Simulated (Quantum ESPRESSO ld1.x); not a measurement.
Input (ld1.x (Quantum ESPRESSO 7.5)):

```
 &input
    zed=92.0,
    iswitch=1,
    rel=2,
    dft='PW91',
    config='[Rn] 7p2',
    rel_dist='average',
    lsmall=.true.,
    prefix='ld1',
    max_out_wfc=37,
    file_charge='ld1.rho',
 /
```

Command: `OMP_NUM_THREADS=1 ld1.x < ld1.in > ld1.out`

Output (excerpt):

```
     Program LD1 v.7.5 starts

     --------------------------- All-electron run ----------------------------

     dirac relativistic calculation

     atomic number is 92.00
     dft =PW91   lsd =0 sic =0 latt =0  beta=0.20 tr2=1.0E-14
     Exchange-correlation= PW91
                           (   1   4   2   2   0   0   0)
     mesh =2141 r(mesh) =  99.30654 a.u. xmin = -8.00 dx = 0.00800
     1 Ry =  13.60569312 eV, c = 137.03599908

     n l j   nl                  e(Ry)          e(Ha)          e(eV)
     Spin orbit split results
     1 0 0.5 1S 1( 2.00)     -8518.4851     -4259.2425   -115899.8935
     2 0 0.5 2S 1( 2.00)     -1594.2970      -797.1485    -21691.5156
     2 1 0.5 2P 1( 2.00)     -1537.0842      -768.5421    -20913.0964
     2 1 1.5 2P 1( 4.00)     -1255.5493      -627.7747    -17082.6185
     3 0 0.5 3S 1( 2.00)      -405.6621      -202.8311     -5519.3143
     3 1 0.5 3P 1( 2.00)      -379.7486      -189.8743     -5166.7433
     3 1 1.5 3P 1( 4.00)      -314.8780      -157.4390     -4284.1334
     4 0 0.5 4S 1( 2.00)      -106.5366       -53.2683     -1449.5043
     4 1 0.5 4P 1( 2.00)       -94.8805       -47.4403     -1290.9153
     4 1 1.5 4P 1( 4.00)       -77.9594       -38.9797     -1060.6911
     3 2 1.5 3D 1( 4.00)      -274.0051      -137.0025     -3728.0290
     3 2 2.5 3D 1( 6.00)      -260.8547      -130.4274     -3549.1091
     5 0 0.5 5S 1( 2.00)       -26.9274       -13.4637      -366.3655
     5 1 0.5 5P 1( 2.00)       -22.3974       -11.1987      -304.7324
     5 1 1.5 5P 1( 4.00)       -18.3572        -9.1786      -249.7619
     4 2 1.5 4D 1( 4.00)       -59.4452       -29.7226      -808.7935
     4 2 2.5 4D 1( 6.00)       -56.3352       -28.1676      -766.4799
     6 0 0.5 6S 1( 2.00)        -7.1325        -3.5663       -97.0432
     5 2 1.5 5D 1( 4.00)       -11.7036        -5.8518      -159.2352
     5 2 2.5 5D 1( 6.00)       -11.0923        -5.5461      -150.9179
     4 3 2.5 4F 1( 6.00)       -32.0176       -16.0088      -435.6219
     4 3 3.5 4F 1( 8.00)       -31.2069       -15.6034      -424.5910
     6 1 0.5 6P 1( 2.00)        -5.6967        -2.8483       -77.5071
     6 1 1.5 6P 1( 4.00)        -4.8653        -2.4327       -66.1960
     7 1 0.5 7P 1( 0.67)        -2.1887        -1.0943       -29.7785
     7 1 1.5 7P 1( 1.33)        -1.9896        -0.9948       -27.0697
     Averaged results
     1 0     1S 1( 2.00)     -8518.4851     -4259.2425   -115899.8935
     2 0     2S 1( 2.00)     -1594.2970      -797.1485    -21691.5156
     2 1     2P 1( 6.00)     -1349.3943      -674.6971    -18359.4445
     3 0     3S 1( 2.00)      -405.6621      -202.8311     -5519.3143
     3 1     3P 1( 6.00)      -336.5015      -168.2508     -4578.3367
     4 0     4S 1( 2.00)      -106.5366       -53.2683     -1449.5043
     4 1     4P 1( 6.00)       -83.5997       -41.7999     -1137.4325
     3 2     3D 1(10.00)      -266.1149      -133.0574     -3620.6771
     5 0     5S 1( 2.00)       -26.9274       -13.4637      -366.3655
     5 1     5P 1( 6.00)       -19.7039        -9.8520      -268.0854
     4 2     4D 1(10.00)       -57.5792       -28.7896      -783.4053
     6 0     6S 1( 2.00)        -7.1325        -3.5663       -97.0432
     5 2     5D 1(10.00)       -11.3368        -5.6684      -154.2448
     4 3     4F 1(14.00)       -31.5543       -15.7772      -429.3185
     6 1     6P 1( 6.00)        -5.1424        -2.5712       -69.9663
     7 1     7P 1( 2.00)        -2.0560        -1.0280       -27.9726

     final scf error:  6.4E-15 reached in  30 iterations

     Etot =  -56162.163579 Ry,  -28081.081790 Ha, -764125.162784 eV

     Ekin =   68936.330147 Ry,   34468.165073 Ha,  937926.553005 eV
     Encl = -144717.579879 Ry,  -72358.789940 Ha,-1968982.981341 eV
     Eh   =   20576.558181 Ry,   10288.279090 Ha,  279958.336137 eV
     Exc  =    -957.472028 Ry,    -478.736014 Ha,  -13027.070584 eV

     normalization and overlap integrals

     s(1S/1S) =  1.000000  <r> =   0.0136  <r2> =    0.0003  r(max) =   0.0081
     s(2S/2S) =  1.000000  <r> =   0.0565  <r2> =    0.0039  r(max) =   0.0485
     s(2P/2P) =  1.000000  <r> =   0.0458  <r2> =    0.0027  r(max) =   0.0352
     s(2P/2P) =  1.000000  <r> =   0.0560  <r2> =    0.0038  r(max) =   0.0437
     s(3S/3S) =  1.000000  <r> =   0.1471  <r2> =    0.0249  r(max) =   0.1373
     s(3P/3P) =  1.000000  <r> =   0.1382  <r2> =    0.0224  r(max) =   0.1267
     s(3P/3P) =  1.000000  <r> =   0.1566  <r2> =    0.0285  r(max) =   0.1440
     s(4S/4S) =  1.000000  <r> =   0.3198  <r2> =    0.1156  r(max) =   0.3055
     s(4P/4P) =  1.000000  <r> =   0.3183  <r2> =    0.1154  r(max) =   0.3007
     s(4P/4P) =  1.000000  <r> =   0.3548  <r2> =    0.1430  r(max) =   0.3363
     s(3D/3D) =  1.000000  <r> =   0.1351  <r2> =    0.0214  r(max) =   0.1115
     s(3D/3D) =  1.000000  <r> =   0.1405  <r2> =    0.0230  r(max) =   0.1160
     s(5S/5S) =  1.000000  <r> =   0.6659  <r2> =    0.4956  r(max) =   0.6327
     s(5P/5P) =  1.000000  <r> =   0.6924  <r2> =    0.5381  r(max) =   0.6533
     s(5P/5P) =  1.000000  <r> =   0.7695  <r2> =    0.6641  r(max) =   0.7249
     s(4D/4D) =  1.000000  <r> =   0.3516  <r2> =    0.1425  r(max) =   0.3231
     s(4D/4D) =  1.000000  <r> =   0.3625  <r2> =    0.1512  r(max) =   0.3336
     s(6S/6S) =  1.000000  <r> =   1.4013  <r2> =    2.1823  r(max) =   1.3208
     s(5D/5D) =  1.000000  <r> =   0.8565  <r2> =    0.8312  r(max) =   0.7790
     s(5D/5D) =  1.000000  <r> =   0.8827  <r2> =    0.8825  r(max) =   0.8043
     s(4F/4F) =  1.000000  <r> =   0.3518  <r2> =    0.1450  r(max) =   0.2843
     s(4F/4F) =  1.000000  <r> =   0.3572  <r2> =    0.1494  r(max) =   0.2889
     s(6P/6P) =  1.000000  <r> =   1.5259  <r2> =    2.5949  r(max) =   1.4194
     s(6P/6P) =  1.000000  <r> =   1.6960  <r2> =    3.2033  r(max) =   1.5749
     s(7P/7P) =  1.000000  <r> =   3.1969  <r2> =   11.2967  r(max) =   3.0594
     s(7P/7P) =  1.000000  <r> =   3.4703  <r2> =   13.3021  r(max) =   3.3408

     ------------------------ End of All-electron run ------------------------
```

Run on one thread of a shared host, so times are rough (Intel(R) Xeon(R) Processor @ 2.60GHz): 0.81 s of CPU time, 0.85 s wall, 30 iterations on 2141 mesh points.
